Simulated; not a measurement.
Results of a calculation; reference values are marked as such.
Species: Tl5+. Configuration: [Xe] 4f14 5d7 6p1 (not the ground configuration).

Level of theory: scalar-relativistic Kohn-Sham, PBEsol, spin-polarised, spherical densities, finite nucleus; open shells are filled with parallel spins first (spin-orbit coupling, left out, can overturn this in heavy ions); Fermi nuclear charge, rms radius 5.4759 fm (a radial shooting solver on a logarithmic mesh with Libxc functionals).

Energy parts (eV):
| part | energy |
|---|---|
| total | -550424.96 |
| kinetic | 619529.08 |
| electron-nucleus | -1367153.43 |
| Hartree | 207276.78 |
| exchange-correlation | -10077.40 |

Orbitals (lengths in bohr, moments of r in powers of bohr):
\begin{tabular}{lrrr}
orbital & occ. & eigenvalue (eV) & <1/r> \\ \hline
1s up & 1 & -85623.17 & 99.35 \\
1s down & 1 & -85623.14 & 99.35 \\
2s up & 1 & -15306.34 & 23.33 \\
2s down & 1 & -15306.00 & 23.33 \\
2p up & 3 & -13181.93 & 20.59 \\
2p down & 3 & -13181.64 & 20.59 \\
3s up & 1 & -3708.000 & 8.647 \\
3s down & 1 & -3707.837 & 8.647 \\
3p up & 3 & -3096.234 & 7.848 \\
3p down & 3 & -3096.055 & 7.848 \\
3d up & 5 & -2460.755 & 7.374 \\
3d down & 5 & -2460.491 & 7.373 \\
4s up & 1 & -882.7615 & 3.720 \\
4s down & 1 & -882.4120 & 3.719 \\
4p up & 3 & -682.0677 & 3.349 \\
4p down & 3 & -681.7288 & 3.349 \\
4d up & 5 & -446.4556 & 3.009 \\
4d down & 5 & -446.0595 & 3.009 \\
4f up & 7 & -185.6200 & 2.607 \\
4f down & 7 & -185.1067 & 2.611 \\
5s up & 1 & -201.6745 & 1.563 \\
5s down & 1 & -199.6082 & 1.570 \\
5p up & 3 & -145.8839 & 1.348 \\
5p down & 3 & -143.4277 & 1.354 \\
5d up & 5 & -81.6552 & 1.048 \\
5d down & 2 & -78.8015 & 1.052 \\
6p up & 1 & -49.2354 & 0.5713 \\
6p down & 0 & -46.8219 & 0.5636 \\
\end{tabular}

The highest occupied level is 6p up at -49.235 eV. The density falls to 0.001 e/bohr^3 at r = 3.41 bohr. Spin moment in Bohr magnetons: 4.

Time and hardware: the run behind this needed 0.22 s of wall time on one thread (processor not recorded).
